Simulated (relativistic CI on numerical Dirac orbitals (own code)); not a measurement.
## Electric-dipole lines of Md²⁸⁺

Method of calculation: Dirac-Coulomb-Breit CI, orbitals from a KLI potential per configuration, QED by a radiative potential, unscaled Slater integrals (own radial code, finite nucleus).

CI space (outside the closed core [Kr] 4d10 4f14): 5s²5p⁶5d⁵, 5s²5p⁶5d⁴5f, 5s²5p⁵5d⁶, 5s²5p⁶5d⁴6p, 5s²5p⁶5d³5f6s, 5s²5p⁶5d³6s6p, 5s²5p⁶5d³6s², 5s²5p⁶5d²5f6s², 5s²5p⁶5d²6s²6p, 5p⁶5d⁷, 5p⁵5d⁸. Double excitations out of closed p, d and f shells are left out; levels of such configurations are missing from the list, as are those of other unlisted configurations, and high levels can miss mixing partners.

```
λ vac (Å)                  Lower                      Upper   A (s⁻¹)        gf  Branching (%)
   70.182   5s²5p⁶5d⁵ ²H11/2 [5]   5s²5p⁶5d⁴5f ²H°9/2 [187]  4.27e+10  3.15e-01           29.3
   72.412    5s²5p⁶5d⁵ ⁶S5/2 [2]   5s²5p⁶5d⁴5f ²F°7/2 [133]  7.24e+10  4.55e-01           34.8
   73.146    5s²5p⁶5d⁵ ⁴G7/2 [3]   5s²5p⁶5d⁴5f ²H°9/2 [144]  4.32e+10  3.46e-01           30.3
   73.202    5s²5p⁶5d⁵ ⁶S5/2 [2]   5s²5p⁶5d⁴5f ⁴D°7/2 [122]  8.68e+10  5.58e-01           42.1
   73.526   5s²5p⁶5d⁵ ²H11/2 [5]  5s²5p⁶5d⁴5f ⁴G°11/2 [143]  3.64e+10  3.54e-01           26.0
   73.936    5s²5p⁶5d⁵ ⁴G7/2 [3]   5s²5p⁶5d⁴5f ²F°7/2 [133]  3.90e+10  2.56e-01           18.8
   74.087    5s²5p⁶5d⁵ ⁴G7/2 [3]   5s²5p⁶5d⁴5f ⁴I°9/2 [132]  3.33e+10  2.74e-01           18.4
   74.097    5s²5p⁶5d⁵ ²G9/2 [6]  5s²5p⁶5d⁴5f ⁴G°11/2 [143]  8.65e+10  8.54e-01           61.8
   74.411    5s²5p⁶5d⁵ ⁴D3/2 [4]   5s²5p⁶5d⁴5f ²P°3/2 [128]  9.68e+10  3.21e-01           37.2
   74.416   5s²5p⁶5d⁵ ²H11/2 [5]   5s²5p⁶5d⁴5f ⁴I°9/2 [132]  7.00e+10  5.81e-01           38.6
   74.476    5s²5p⁶5d⁵ ⁶S5/2 [2]   5s²5p⁶5d⁴5f ⁴P°5/2 [110]  8.15e+10  4.07e-01           37.8
   74.541    5s²5p⁶5d⁵ ²G9/2 [6]    5s²5p⁵5d⁶ ⁴G°11/2 [136]  3.81e+10  3.81e-01           54.5
   74.595    5s²5p⁶5d⁵ ⁶S5/2 [2]   5s²5p⁶5d⁴5f ⁶D°7/2 [109]  4.22e+10  2.82e-01           19.8
   74.617    5s²5p⁶5d⁵ ⁴D3/2 [4]   5s²5p⁶5d⁴5f ²F°5/2 [127]  6.45e+10  3.23e-01           63.6
   74.760    5s²5p⁶5d⁵ ⁴G7/2 [3]   5s²5p⁶5d⁴5f ⁴D°7/2 [122]  5.64e+10  3.78e-01           27.3
   75.044   5s²5p⁶5d⁵ ²H11/2 [5]  5s²5p⁶5d⁴5f ²K°13/2 [123]  1.51e+11  1.78e+00          100.0
   75.046    5s²5p⁶5d⁵ ²F7/2 [9]   5s²5p⁶5d⁴5f ²H°9/2 [144]  5.36e+10  4.53e-01           37.7
   75.125    5s²5p⁶5d⁵ ²F7/2 [9]   5s²5p⁶5d⁴5f ⁴H°7/2 [142]  6.71e+10  4.54e-01           55.7
   75.281    5s²5p⁶5d⁵ ²D5/2 [7]   5s²5p⁶5d⁴5f ²F°7/2 [133]  5.56e+10  3.78e-01           26.8
   75.599    5s²5p⁶5d⁵ ²D5/2 [7]   5s²5p⁶5d⁴5f ²P°3/2 [128]  1.15e+11  3.95e-01           44.3
   75.627   5s²5p⁶5d⁵ ²H11/2 [5]  5s²5p⁶5d⁴5f ⁴G°11/2 [118]  3.15e+10  3.24e-01           80.2
   75.713    5s²5p⁶5d⁵ ⁴P5/2 [1]    5s²5p⁶5d⁴5f ⁴G°7/2 [52]  1.02e+11  6.99e-01           95.3
   75.943   5s²5p⁶5d⁵ ²H11/2 [5]    5s²5p⁵5d⁶ ⁴G°11/2 [114]  3.03e+10  3.15e-01           69.7
   76.037    5s²5p⁶5d⁵ ²F7/2 [9]   5s²5p⁶5d⁴5f ⁴I°9/2 [132]  5.00e+10  4.34e-01           27.6
   76.090    5s²5p⁶5d⁵ ⁴G7/2 [3]   5s²5p⁶5d⁴5f ⁴P°5/2 [110]  7.98e+10  4.15e-01           37.0
   76.212   5s²5p⁶5d⁵ ²H11/2 [5]  5s²5p⁶5d⁴5f ²H°11/2 [112]  5.55e+10  5.80e-01           92.8
   76.497    5s²5p⁶5d⁵ ²G9/2 [6]   5s²5p⁶5d⁴5f ⁴G°9/2 [115]  3.80e+10  3.33e-01           39.7
   77.181    5s²5p⁶5d⁵ ²G9/2 [6]   5s²5p⁶5d⁴5f ⁶D°7/2 [109]  1.29e+11  9.23e-01           60.7
   77.338   5s²5p⁶5d⁵ ²H11/2 [5]   5s²5p⁶5d⁴5f ⁴H°9/2 [104]  1.15e+11  1.03e+00           72.8
   78.064    5s²5p⁶5d⁵ ²D5/2 [7]   5s²5p⁶5d⁴5f ⁴D°3/2 [106]  1.13e+11  4.14e-01           66.7
   78.259    5s²5p⁶5d⁵ ⁴G7/2 [3]      5s²5p⁵5d⁶ ⁴P°5/2 [96]  1.16e+11  6.38e-01           66.9
   78.464    5s²5p⁶5d⁵ ²G9/2 [6]   5s²5p⁶5d⁴5f ⁴H°7/2 [101]  8.32e+10  6.15e-01           63.4
   78.538    5s²5p⁶5d⁵ ⁴P5/2 [1]    5s²5p⁶5d⁴5f ⁴G°5/2 [47]  1.19e+11  6.63e-01           97.8
   78.640   5s²5p⁶5d⁵ ²H11/2 [5]    5s²5p⁶5d⁴5f ⁴H°9/2 [95]  4.37e+10  4.05e-01           61.7
   79.473   5s²5p⁶5d⁵ ²H11/2 [5]     5s²5p⁵5d⁶ ²H°11/2 [89]  4.59e+10  5.22e-01           88.0
   79.514    5s²5p⁶5d⁵ ⁴P5/2 [1]      5s²5p⁵5d⁶ ²P°3/2 [46]  7.69e+10  2.92e-01           92.1
   79.947    5s²5p⁶5d⁵ ⁶S5/2 [2]    5s²5p⁶5d⁴5f ⁴F°3/2 [71]  6.52e+10  2.50e-01           73.5
   79.971    5s²5p⁶5d⁵ ⁴P5/2 [1]      5s²5p⁵5d⁶ ²P°3/2 [45]  1.01e+11  3.87e-01           93.0
   80.648   5s²5p⁶5d⁵ ²H11/2 [5]      5s²5p⁵5d⁶ ²G°9/2 [78]  4.19e+10  4.09e-01           79.6
   80.801    5s²5p⁶5d⁵ ⁴P5/2 [1]      5s²5p⁵5d⁶ ⁴D°7/2 [44]  3.27e+10  2.56e-01           83.1
   81.643    5s²5p⁶5d⁵ ⁴P5/2 [1]    5s²5p⁶5d⁴5f ²F°5/2 [43]  6.48e+10  3.89e-01           93.2
   82.107   5s²5p⁶5d⁵ ²H11/2 [5]     5s²5p⁵5d⁶ ²H°11/2 [73]  3.54e+10  4.29e-01           93.9
   82.293    5s²5p⁶5d⁵ ⁶S5/2 [2]      5s²5p⁵5d⁶ ²F°5/2 [57]  6.05e+10  3.69e-01           75.5
   82.402    5s²5p⁶5d⁵ ⁴G7/2 [3]      5s²5p⁵5d⁶ ²F°7/2 [67]  3.77e+10  3.07e-01           85.2
   82.952  5s²5p⁶5d⁵ ²I13/2 [16]    5s²5p⁵5d⁶ ²I°13/2 [146]  4.13e+10  5.96e-01           95.2
```

Terms are leading LS components. Brackets give the number of a level in order of energy, since labels repeat. The list gives strong lines, with weight on those to low levels, without lines whose two gauges differ by over a factor of 2.5, among the lowest 200 of 1569 levels, so that lines to higher ones, which can be the strongest, are missing. Levels whose partners in the same complex of configurations lie outside the list can be far off, and so can their lines. Rates are taken at the computed energies, electric ones in the length gauge.

At this charge energies of transitions that change n are usually good to better than 1 %, and those within a shell (Δn = 0) to a few per cent. Terms inside the open d or f shell come out 10 to 20 % too wide with unscaled integrals.

LS names give the leading component of a level, which can be under half, so a name can repeat, a term be missing and a line seem to break the LS rules.

Time and hardware: the run behind this took 1.5 s of wall time on one thread of Intel Xeon Platinum 8375C (Ice Lake). The host was shared with other jobs.
